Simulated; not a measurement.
Values are calculated unless marked as measured or tabulated.
Orbital eigenvalues (eV) of neutral plutonium, [Rn] 5f6 7s2, at several levels of relativity; Dirac values are averaged over j with weights 2j + 1. Spin-unpolarised spherical Kohn-Sham, BLYP, point nucleus unless stated (finite: rms radius 5.8948 fm), a radial shooting solver on a logarithmic mesh with Libxc functionals. A level marked "c x" has the speed of light scaled by that factor and shares open shells by 2j + 1; other Dirac levels either fill j = l - 1/2 first or share by 2j + 1.

| shell | non-rel. | Dirac, 2j+1 shares | Dirac, low j first | Dirac, 2j+1 shares, finite nucleus | change of magnitude, last against first (%) |
|---|---|---|---|---|---|
| 3d | -3818.3 | -3790.4 | -3789.4 | -3790.8 | -0.72 |
| 4s | -1178.3 | -1505.3 | -1504.4 | -1502.7 | +27.53 |
| 4p | -1045.5 | -1164.9 | -1164.0 | -1164.9 | +11.42 |
| 4d | -797.59 | -786.44 | -785.56 | -786.56 | -1.38 |
| 4f | -453.28 | -414.07 | -413.19 | -414.16 | -8.63 |
| 5s | -253.64 | -335.62 | -334.82 | -334.95 | +32.06 |
| 5p | -201.61 | -227.69 | -226.94 | -227.71 | +12.95 |
| 5d | -110.44 | -105.22 | -104.56 | -105.26 | -4.69 |
| 6s | -34.742 | -48.598 | -48.252 | -48.474 | +39.53 |
| 6p | -20.721 | -23.135 | -22.896 | -23.145 | +11.70 |
| 5f | -7.9512 | -1.6816 | -1.2853 | -1.6985 | -78.64 |
| 7s | -3.0599 | -3.7676 | -3.7326 | -3.7606 | +22.90 |

Timing: 4 timed runs behind this took 0.1 to 0.18 s of wall time each, on one thread (processor not recorded).
